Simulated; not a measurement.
Reactions of `[NH2][Ti]([NH2])([NH2])[F]`.

Computed with an electronic-structure code on PBE0-D4/def2-TZVP structures; ΔE is electronic, products minus reactants. CCSD(T)/CBS is the MP2 limit (def2-TZVPP, def2-QZVPP) plus CCSD(T) − MP2 in def2-TZVPP, frozen cores. This one scheme is used for every species. Functionals use def2-TZVPP. For Ti outer-core shells are correlated without core-valence functions, which leaves a few kJ/mol of doubt a bond. Scalar relativity is left out up to krypton. Each species was taken in one conformer, which may not be the lowest.

```tsv
reaction	CCSD(T)/def2-SVP (kJ/mol)	HF/CBS(def2) (kJ/mol)	RPA@PBE/def2-TZVPP (kJ/mol)	B2PLYP (kJ/mol)
`[NH2][Ti]([NH2])([NH2])[F]` + NH₃ → `[NH2][Ti]([NH2])([NH2])[NH2]` + H–F	138	132	118	126
`[NH2][Ti]([NH2])([NH2])[F]` + CH₃OH → `C[O][Ti]([NH2])([NH2])[NH2]` + H–F	40	56	41	46
`[NH2][Ti]([NH2])([NH2])[F]` + H–F → `[NH2][Ti]([NH2])([F])[F]` + NH₃	-119	-120	-102	-111
`[NH2][Ti]([NH2])([NH2])[F]` + HCl → `[NH2][Ti]([NH2])([NH2])[Cl]` + H–F	21	17	12	9
`[NH2][Ti]([NH2])([NH2])[F]` + dimethylamine → `C[N](C)[Ti]([NH2])([NH2])[NH2]` + H–F	108	144	99	114
```

(1) Give the CCSD(T)/CBS values in the same order. (Best estimate.)

Largest T1 diagnostic: 0.025, for `[NH2][Ti]([NH2])([NH2])[Cl]`.

Results:

(1) The calculation gave: 112, 36, -96, 0, 92 kJ/mol.

Wall times of runs on species here: PBE0-D4/def2-TZVP vibrational analysis (9 runs), 1.2 s to 3.1 min each. They ran on 2 to 4 threads of various AMD EPYC and Arm Neoverse processors (where recorded), plus one NVIDIA H100 GPU for 2 of the runs. Some shared hosts and GPUs; development build.
